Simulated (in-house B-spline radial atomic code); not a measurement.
Orbital energies and mean radii along the 66-electron series, configuration [Kr] 4d10 4f14 5s2 5p4. The effective charge is n√(-2ε), a non-relativistic measure. Computed with a B-spline radial code for spherical atoms: non-relativistic Hartree-Fock, average of the configuration, point nuclei.

For ions that NIST doesn't list, the configuration is carried over from the isoelectronic series.

This level leaves out relativity, spin-orbit splitting included, which matters for heavy ions.

| ion | Z | energy of 4s (Eh) | mean radius of 4s (bohr) | energy of 4d (Eh) | mean radius of 4d (bohr) | effective charge of 4s |
| --- | --- | --- | --- | --- | --- | --- |
| Ds44+ | 110 | -130.83 | 0.28464 | -111.5 | 0.27207 | 64.703 |
| Rg45+ | 111 | -135 | 0.28132 | -115.38 | 0.26856 | 65.726 |
| Cn46+ | 112 | -139.23 | 0.27807 | -119.34 | 0.26513 | 66.749 |
| Fl48+ | 114 | -147.89 | 0.27179 | -127.43 | 0.25853 | 68.792 |
| Mc49+ | 115 | -152.31 | 0.26875 | -131.57 | 0.25536 | 69.814 |
| Lv50+ | 116 | -156.8 | 0.26578 | -135.77 | 0.25226 | 70.834 |
| Ts51+ | 117 | -161.35 | 0.26288 | -140.04 | 0.24923 | 71.855 |
| Og52+ | 118 | -165.96 | 0.26003 | -144.37 | 0.24628 | 72.875 |

(1) How does the screening of 4s change?

## Answers

(1) Z less the effective charge goes from 45.30 at Z = 110 to 45.13 at Z = 118.

Time and hardware: 8 timed runs behind this took 0.06 to 0.22 s of wall time each (median 0.11 s), on one thread (processor not recorded).
